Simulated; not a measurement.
An input meant for Cs2I2 (charge 0, singlet; atoms displaced at random, 0.15 Å in each coordinate).

```yaml
crystal:
  periodic: [false, false, false]
  atoms:
    - {symbol: Cs, position_ang: [0.813439, -0.842912, 2.294672]}
    - {symbol: Cs, position_ang: [-1.251309, 0.481223, -2.266540]}
    - {symbol: I, position_ang: [-0.892729, 2.184709, 0.992737]}
    - {symbol: I, position_ang: [0.587006, -2.044582, -0.698035]}
basis:
  gaussian: {orbitals: def2-mTZVP, final_grid: {core_spheres: 1, valence_spheres: 1, degree: 3}}
hamiltonian: {xc: {name: r2SCAN}}
scf: {omitted_lower_state_checks: [starts]}
```

```sh
$ dft run in.yaml --threads 4 --pin off --events-out ev --progress --plain --max-ram 3916MiB
```

Shortened log:

```
Functional definition: r2SCAN
1262 factors; their error is unknown
mean field evaluation 1: about -17305.3197 eV, gradient 2.3e1 eV
mean field evaluation 2: about -17304.6265 eV, gradient 3.2e1 eV
mean field evaluation 4: about -17307.4177 eV, gradient 3.8e-1 eV
mean field evaluation 8: about -17397.9042 eV, gradient 1.4e2 eV
mean field evaluation 16: about -17420.7807 eV, gradient 7.7e0 eV
mean field evaluation 32: about -17426.4513 eV, gradient 2.0e0 eV
mean field -17428.29267515 eV, -640.4779424908 hartree, gradient 2.2e-5 eV, S^2 0.000000; 0 other end points of the search recorded, 0 dependent functions left out
reference -17428.29278163 eV, -640.4779464039 hartree; 34, 34 occupied and 96, 96 virtual orbitals, 1262 factors
Total energy: -17428.29278163 eV, -640.4779464039 hartree
Checks for a lower state left out: starts
```

In this input the integration grid is far too coarse. The run converged. The result belongs to that input, not to the species as meant.

In the def2 sets Cs, I take a core potential; there is no spin–orbit coupling.

Time and hardware: the calculation behind this (4 atoms in its input) needed 3.4 s (wall time) on 4 threads of Arm Neoverse V2. The host was shared, and the program was a development build.
